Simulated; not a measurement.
The numbers below are computed, except where a source is named.
Coulomb parameter of the 5f shell of the uranium ion U+ in the model configuration [Rn] 5f4 7s1, as a second difference U = [E(n + 0.5) + E(n - 0.5) - 2 E(n)] / (0.5)^2 with all orbitals relaxed. "Bare": the charge of the atom changes with n. "Screened": the 7s shell takes up the change at fixed total charge, which measures U(5f,5f) + U(7s,7s) - 2 U(5f,7s). Code: a radial shooting solver on a logarithmic mesh with Libxc functionals. Model: Dirac Kohn-Sham, BLYP, spin-unpolarised, spherical densities, finite nucleus; open shells are shared between the two j in proportion to 2j + 1; Fermi nuclear charge, rms radius 5.8571 fm.

| case | configuration | E - E(n) (eV) |
|---|---|---|
| start | [Rn] 5f4 7s1 | 0.000 |
| bare +0.5 | [Rn] 5f4.5 7s1 | -2.053 |
| bare -0.5 | [Rn] 5f3.5 7s1 | 4.454 |
| screened +0.5 | [Rn] 5f4.5 7s0.5 | 1.459 |
| screened -0.5 | [Rn] 5f3.5 7s1.5 | -0.869 |

U(bare) = 9.606 eV, U(screened by 7s) = 2.362 eV.

Timing: 5 timed runs behind this needed 0.15 to 0.17 s of wall time each (median 0.16 s), on one thread (processor not recorded).
